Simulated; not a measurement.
Values are calculated unless marked as measured or tabulated.
Species: the plutonium ion Pu9+. Configuration: [Hg] 5f3 6p2. Code: a radial shooting solver on a logarithmic mesh with Libxc functionals. Model: scalar-relativistic Kohn-Sham, PBE, spin-polarised, spherical densities, finite nucleus; open shells are filled with parallel spins first (spin-orbit coupling, left out, can overturn this in heavy ions); Fermi nuclear charge, rms radius 5.8948 fm.

Unscreened Slater integrals over Kohn-Sham orbitals (hartree). They are taken over the spin-up orbitals.

integral      value
F0(5f,5f)   0.82539
F2(5f,5f)   0.42664
F4(5f,5f)   0.28387
F6(5f,5f)   0.21029
F0(5f,6p)   0.67203
F2(5f,6p)   0.30856
G2(5f,6p)   0.18449
G4(5f,6p)   0.14347
F0(5f,6s)   0.73946
G3(5f,6s)   0.22852
F0(5f,5d)   0.92610
F2(5f,5d)   0.45964
F4(5f,5d)   0.30176
G1(5f,5d)   0.55579
G3(5f,5d)   0.34669
G5(5f,5d)   0.24865
F0(6p,6p)   0.59942
F2(6p,6p)   0.33188
F0(6p,6s)   0.63748
G1(6p,6s)   0.40882
F0(6p,5d)   0.71501
F2(6p,5d)   0.26278
G1(6p,5d)  0.079340
G3(6p,5d)  0.077962
F0(6s,6s)   0.68907
F0(6s,5d)   0.79959
G2(6s,5d)   0.14329
F0(5d,5d)    1.0832
F2(5d,5d)   0.57602
F4(5d,5d)   0.39362

Derived for the open shells (J is the average intra-shell exchange parameter used in DFT+U). 5f: F4/F2 = 0.665, F6/F2 = 0.493, J = (286 F2 + 195 F4 + 250 F6)/6435 = 0.03573 hartree. 6p: J = F2/5 = 0.06638 hartree.

Timing: the run behind this needed 0.32 s of wall time on one thread (processor not recorded).
